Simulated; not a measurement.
Program: an electronic-structure code. Geometries: PBE0-D4/def2-TZVP. ΔE: electronic, gas phase. CCSD(T)/CBS adds triple-zeta CCSD(T) − MP2 to the extrapolated MP2 energy (def2 sets, frozen cores). Functionals use def2-TZVPP. One conformer a species, not always the lowest.

Reaction (formal exchange of groups at the Si–N bond): `BN([SiH3])[SiH3]` + `OC1CC1` → `OC1([SiH3])CC1` + `BN[SiH3]`

`BN([SiH3])[SiH3]`:

Cartesian coordinates in Å:
```
B 0.992 1.293 -0.348
N 0.177 0.184 -0.048
Si 0.838 -1.359 0.451
Si -1.560 0.402 -0.193
H 2.185 1.211 -0.269
H 0.473 2.324 -0.685
H 0.417 -2.419 -0.501
H 2.315 -1.253 0.482
H 0.319 -1.717 1.797
H -1.924 0.760 -1.586
H -2.030 1.463 0.731
H -2.203 -0.889 0.169
```

`OC1CC1`:

Cartesian coordinates in Å:
```
O 0.988 -0.219 -1.390
C 0.167 0.429 -0.470
C -0.837 -0.366 0.305
C 0.426 0.128 0.960
H 0.461 -0.426 -2.167
H -0.093 1.453 -0.729
H -1.779 0.099 0.567
H -0.891 -1.425 0.087
H 0.362 0.934 1.680
H 1.196 -0.607 1.158
```

`OC1([SiH3])CC1`:

Z-matrix (Å, degrees):
```
C
Si 1 1.870
C 1 1.497 2 120.1
O 1 1.409 2 114.9 3 140.8
C 1 1.508 2 120.9 3 -70.5
H 2 1.488 1 109.3 3 41.7
H 2 1.486 1 111.0 3 -79.2
H 2 1.490 1 109.5 3 161.0
H 3 1.083 1 115.0 2 141.1
H 3 1.083 1 119.1 2 -1.4
H 4 0.962 1 108.0 2 72.3
H 5 1.084 1 119.1 2 0.4
H 5 1.083 1 115.7 2 -143.2
```

`BN[SiH3]`:

```xyz
9

B    -0.651    1.083   -0.912
N    -0.163    0.563    0.291
Si    0.538   -1.017    0.536
H    -0.602    0.406   -1.899
H    -1.108    2.190   -0.936
H    -0.222    1.165    1.101
H     1.931   -0.893    1.041
H     0.523   -1.719   -0.766
H    -0.244   -1.779    1.545
```

Is it downhill or uphill in electronic energy at CCSD(T)/CBS, and by how much? (Estimate.)

The calculation gave: Uphill: ΔE = +47.7 kJ/mol.

What do these levels give: r2SCAN-D4, PBE0-D4, B2PLYP, r2SCAN, PBE0, HF/def2-TZVPP, MP2/def2-TZVPP, SCS-MP2/def2-TZVPP, CCSD(T)/def2-TZVPP, HF/def2-QZVPP, MP2/def2-QZVPP, MP2/CBS(def2)? (Estimate.)

The calculation gave: r2SCAN-D4 43.7, PBE0-D4 43.1, B2PLYP 46.9, r2SCAN 43.5, PBE0 42.3, HF/def2-TZVPP 58.8, MP2/def2-TZVPP 49.7, SCS-MP2/def2-TZVPP 51.1, CCSD(T)/def2-TZVPP 48.4, HF/def2-QZVPP 59.9, MP2/def2-QZVPP 49.6, MP2/CBS(def2) 49.0 kJ/mol.

Largest T1 diagnostic among the species: 0.013.

From PBE to PBE0 (25 % exact exchange), in def2-TZVPP and without D4, ΔE moves by +6.0 kJ/mol. In def2-TZVPP, CCSD(T) changes the Hartree–Fock value by −10.5 kJ/mol (the triples alone add −1.9 kJ/mol) and MP2 changes it by −9.2 kJ/mol.

Wall times of runs on species here (9 to 13 atoms): PBE0-D4/def2-TZVPP single point (4 runs), 1 to 4.5 s each; r2SCAN-D4/def2-TZVPP single point (4 runs), 1.9 to 8 s each; PBE0-D4/def2-TZVP relaxation (4 runs), 9 to 64 s each; MP2/def2-QZVPP single point (4 runs), 6 to 33 s each; PBE0-D4/def2-TZVP vibrational analysis (3 runs), 32 s to 3.5 min each; CCSD(T)/def2-TZVPP single point (4 runs), 13 s to 2.5 min each. They ran on 4 threads of various Arm Neoverse and Intel Xeon processors. The hosts were shared with other jobs. The program was a development build.
